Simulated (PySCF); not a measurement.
## Electronic structure of Rn⁺ (radon, charge +1) at the UHF level

Configuration: [Xe] 4f14 5d10 6s2 6p5, 2P determinant. Calculation: PySCF 2.14, in cc-pVTZ-PP with ECP60MDF (5s4p3d1f, 39 functions); a scalar-relativistic core potential.

| Item | Value |
| --- | --- |
| Total energy | -287.144288 hartree |
| One-electron energy | -490.7322 hartree |
| Hartree (Coulomb) energy | 222.8416 hartree |
| Exchange energy | -19.2538 hartree |
| ⟨S²⟩ | 0.7571 |
| ⟨L²⟩ | 2.031 |
| Sum of ⟨r⟩ | 33.40 bohr |
| Sum of ⟨r²⟩ | 59.59 bohr² |
| Traceless quadrupole moment −½Σ⟨3z² − r²⟩ along its main axis | 2.42 e·bohr² |
| Time after the integrals | 0.13 s of wall time on 1 thread of Neoverse-V2 (shared host) |

```csv
shell,electrons,mean orbital energy (hartree),spread (hartree),"rms radius, mean of both spins (bohr)"
5s α,1,-8.68172,0,0.829
5s β,1,-8.67201,0,0.829
5p α,3,-5.89167,0.02714,0.933
5p β,3,-5.88366,0.00666,0.933
5d α,5,-2.44168,0.03169,1.15
5d β,5,-2.43329,0.01640,1.15
6s α,1,-1.43172,0,1.99
6s β,1,-1.34199,0,1.99
6p α,3,-0.76166,0.06024,2.52
6p β,2,-0.72157,0,2.52
```

Energies and moments cover only the electrons outside the core potential. Spin-orbit coupling, absent here, splits the open shell strongly.
